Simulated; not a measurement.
Exchange energies: the exact (Fock) value of the Kohn-Sham orbitals and density-functional approximations, as 100 (|E| - |E exact|)/|E exact|, negative where the magnitude is too small. Species: Br2+ [Ar] 3d10 4s2 4p3; Ti4+ [Ar]; Be [He] 2s2; Mg9+ [He] 2s1; Au [Xe] 4f14 5d10 6s1. All-electron calculation, non-relativistic Kohn-Sham, LDA (Slater exchange, Perdew-Wang correlation), spin-polarised, spherical densities, point nucleus. Program: a radial shooting solver on a logarithmic mesh with Libxc functionals. Every spin shell is full or empty, so the densities are truly spherical. Functionals are evaluated on that one density, not self-consistently.

| functional | Br2+ | Ti4+ | Be | Mg9+ | Au |
|---|---|---|---|---|---|
| exact (hartree) | -88.9255 | -39.6180 | -2.63650 | -8.25174 | -337.981 |
| LDA | -5.55 | -7.26 | -13.13 | -13.22 | -3.77 |
| B88 | +0.13 | -0.01 | -0.15 | -0.37 | +0.11 |
| PBE | -0.36 | -0.55 | -0.96 | -1.35 | -0.30 |
| PBEsol | -2.49 | -3.24 | -5.36 | -5.60 | -1.76 |
| RPBE | -0.09 | -0.08 | +0.69 | +0.22 | -0.18 |
| EV93 | +0.09 | +0.75 | +4.87 | +4.19 | -0.47 |
| TPSS | -0.04 | +0.13 | +0.50 | +0.35 | -0.38 |
| SCAN | +0.29 | +0.30 | -0.18 | -0.20 | +0.09 |
| r2SCAN | +0.02 | 0.00 | -0.23 | -0.25 | -0.14 |

Time and hardware: 5 timed runs behind this took 0.08 to 0.34 s of wall time each (median 0.14 s), on one thread (processor not recorded).
